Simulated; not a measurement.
A set of 12 reactions (ligand exchange), with CCSD(T)/CBS values in kJ/mol:

```
                                                                                reaction      ΔE
`O[Si](O)(O)[O][Ti]([OH])([OH])[OH]` + HCl → `[OH][Ti]([OH])([OH])[Cl]` + `O[Si](O)(O)O`    -7.2
                         `FB(O[SiH3])O[SiH3]` + `B1CN1` → `[SiH3]N1BC1` + `OB(F)O[SiH3]`    13.3
                                          `C[O][InH][NH2]` + HBr → `C[O][InH][Br]` + NH₃  -133.2
                `N[SiH2][SiH](N)O` + `N[SiH](F)S` → `N[Si@H](F)S[Si@@H](N)O` + `N[SiH3]`   -94.4
                                             `C#CBCC` + `N[SiH3]` → `CCBN[SiH3]` + `C#C`   -80.5
                         `[F][GeH2][CH2][GaH2]` + `BO` → `B[O][GeH2][F]` + `[CH3][GaH2]`    -3.4
                     `[CH3][Ge]([F])([Cl])[C]#N` + H–F → `N#[C][Ge]([F])([F])[Cl]` + CH₄   -37.9
               `F/[C]([GaH2])=[CH]/[AlH2]` + `CNC` → `C[N](C)[GaH2]` + `F/C=[CH]/[AlH2]`   -48.9
                                               `BO[SiH](O)S` + H–F → `O[SiH](F)S` + `BO`   -50.1
                    `[CH3][Ge]([F])([Cl])[C]#N` + HCl → `N#[C][Ge]([F])([Cl])[Cl]` + CH₄   -50.9
                                       `C[Si](O)(O)[SiH3]` + H–F → `C[Si](O)(O)F` + SiH₄  -176.7
                                        `CN[SiH2][SeH]` + HCl → `Cl[SiH2][SeH]` + CH₃NH₂   -31.1
```

Isolated molecules relaxed with PBE0-D4/def2-TZVP; ΔE leaves out vibrations. CCSD(T)/CBS is the MP2 limit (def2-TZVPP, def2-QZVPP) plus CCSD(T) − MP2 in def2-TZVPP, frozen cores. This one scheme is used for every species. Double bonds are as drawn, so ΔE can hold a change between cis and trans. Functionals use def2-TZVPP. B3LYP here is the variant with VWN-RPA as its local correlation; programs differ in this. Elements past krypton have def2 core potentials. For Br, Ga, Ge, In, Se, Ti outer-core shells are correlated without core-valence functions, which leaves a few kJ/mol of doubt a bond. Scalar relativity is left out up to krypton. Each species was taken in one conformer, which may not be the lowest. Close contacts that the SMILES don't draw, and that count in the energies: Ga···F 2.25 Å in `[F][GeH2][CH2][GaH2]`; H···Al 1.91 Å in `F/[C]([GaH2])=[CH]/[AlH2]`.

(1) Give the mean, mean absolute and largest difference (level minus CCSD(T)/CBS, kJ/mol) for: PBE0-D4, B3LYP-D4, ωB97X-V, PBE, r2SCAN, B3LYP, HF/def2-TZVPP, MP2/def2-TZVPP, SCS-MP2/def2-TZVPP, CCSD/def2-TZVPP, CCSD(T)/def2-TZVPP, SCS-MP2/def2-QZVPP, HF/CBS(def2), CCSD/CBS(def2). (Estimate.)

The largest T1 diagnostic in the set is 0.024, for `[OH][Ti]([OH])([OH])[Cl]` (customary mark 0.02).

CCSD(T)/CBS is a level of theory with its own doubt, and the functionals carry their triple-zeta basis error, so these figures describe this set and don't rank the functionals.

Results:

(1) The calculation gave: 
```tsv
level	mean	mean absolute	largest
PBE0-D4	0.7	5.4	14.1
B3LYP-D4	-2.6	4.1	-11.5
ωB97X-V	-2.0	4.1	-12.2
PBE	0.2	8.2	17.1
r2SCAN	-3.9	6.5	-16.4
B3LYP	-5.1	8.8	-17.2
HF/def2-TZVPP	-12.0	15.1	-37.6
MP2/def2-TZVPP	-2.8	3.5	-10.1
SCS-MP2/def2-TZVPP	-4.1	4.8	-11.6
CCSD/def2-TZVPP	-1.4	3.3	-8.0
CCSD(T)/def2-TZVPP	-0.7	2.3	-7.1
SCS-MP2/def2-QZVPP	-3.9	4.3	-10.6
HF/CBS(def2)	-12.4	15.7	-40.0
CCSD/CBS(def2)	-0.7	1.8	-5.1
```

Wall times of runs on species here (2 to 15 atoms): PBE0-D4/def2-TZVPP single point (40 runs), 0.15 to 6.5 s each on 2 to 4 threads, plus one NVIDIA H100 GPU for 2 of the runs; B3LYP-D4/def2-TZVPP single point (40 runs), 0.25 to 12 s each on 2 to 4 threads, plus one NVIDIA H100 GPU for 2 of the runs; CCSD(T)/def2-QZVPP single point (12 runs), 0.75 s to 8.6 min each on 2 to 4 threads, plus one NVIDIA H100 GPU for 2 of the runs; MP2/def2-QZVPP single point (27 runs), 4.9 to 42 s each on 2 to 4 threads, plus one NVIDIA H100 GPU for 2 of the runs; CCSD(T)/def2-TZVPP single point (40 runs), 0.25 s to 6.5 min each on 2 to 4 threads, plus one NVIDIA H100 GPU for 4 of the runs; PBE0-D4/def2-TZVP vibrational analysis (37 runs), 1.2 s to 4.4 min each on 2 to 4 threads, plus one NVIDIA H100 GPU for 2 of the runs. They ran on various AMD EPYC, Arm Neoverse and Intel Xeon processors (where recorded). Some hosts and some GPUs were shared with other jobs. The program was a development build.
